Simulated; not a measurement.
Consider the silylene formation by 1,1-elimination: `CO[Si@H](Cl)[Si@H](O)Cl` → `CO[SiH](Cl)Cl` + `O[SiH]`.

Isolated molecules relaxed with PBE0-D4/def2-TZVP; ΔE leaves out vibrations. CCSD(T)/CBS is the MP2 limit (def2-TZVPP, def2-QZVPP) plus CCSD(T) − MP2 in def2-TZVPP, frozen cores. This one scheme is used for every species. DFT in def2-TZVPP. Each species was taken in one conformer, which may not be the lowest.

Q: Is it downhill or uphill in electronic energy at CCSD(T)/CBS, and by how much? (Best estimate.)

A: The calculation gave: Uphill: ΔE = +175.8 kJ/mol.

Q: What do these levels give: ωB97M-V, PBE, MP2/def2-TZVPP, SCS-MP2/def2-TZVPP, CCSD/def2-TZVPP, HF/def2-QZVPP? (Best estimate.)

A: Computed: ωB97M-V 165.8, PBE 174.6, MP2/def2-TZVPP 180.2, SCS-MP2/def2-TZVPP 170.3, CCSD/def2-TZVPP 166.3, HF/def2-QZVPP 159.1 kJ/mol.

Largest T1 diagnostic among the species: 0.016.

The D4 term adds +16.8 kJ/mol with B3LYP and +9.7 kJ/mol with PBE0; it sums over pairs of atoms, weighted by their polarisabilities, and B3LYP, whose exchange is more repulsive, gets the larger term. From PBE to PBE0 (25 % exact exchange), in def2-TZVPP and without D4, ΔE moves by +9.8 kJ/mol. In def2-TZVPP, CCSD(T) changes the Hartree–Fock value by +9.1 kJ/mol (the triples alone add +2.7 kJ/mol) and MP2 changes it by +20.3 kJ/mol.

B3LYP here is the variant with VWN-RPA as its local correlation; programs differ in this.

Wall-clock times of runs on species here (4 to 13 atoms): PBE0-D4/def2-TZVPP single point (3 runs), 0.3 to 7 s each on 2 to 4 threads, plus one NVIDIA H100 GPU for one of the runs; PBE0-D4/def2-TZVP vibrational analysis (2 runs), 6 s to 2.3 min each on 4 threads. They ran on various AMD EPYC and Arm Neoverse processors. The hosts and some GPUs were shared, and the program was a development build.
